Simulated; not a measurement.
Isoelectronic series with 90 electrons, each ion in its NIST ground configuration. Calculated with a radial shooting solver on a logarithmic mesh with Libxc functionals: scalar-relativistic Kohn-Sham, r2SCAN, spin-unpolarised, spherical densities, finite nucleus; meta-GGA in the generalised Kohn-Sham scheme; Fermi nuclear charge, rms radius of each element as measured or else 0.836 A^(1/3) + 0.57 fm. Total energies (hartree) and orbital eigenvalues (eV):

| ion | configuration | E (hartree) | 6p | 6s |
|---|---|---|---|---|
| Th | [Rn] 6d2 7s2 | -26436.6049 | -24.1105 | -46.9441 |
| Np3+ | [Rn] 5f4 | -28750.3242 | -47.3115 | -73.9214 |
| Cm6+ | [Rn] 5f4 | -31195.4841 | -93.7186 | -128.4058 |
| Es9+ | [Rn] 5f4 | -33777.4349 | -150.2244 | -194.4327 |
| No12+ | [Rn] 5f4 | -36502.3513 | -215.8092 | -271.0231 |

Time and hardware: 5 timed runs behind this needed 0.13 to 0.16 s of wall time each (median 0.14 s), on one thread (processor not recorded).
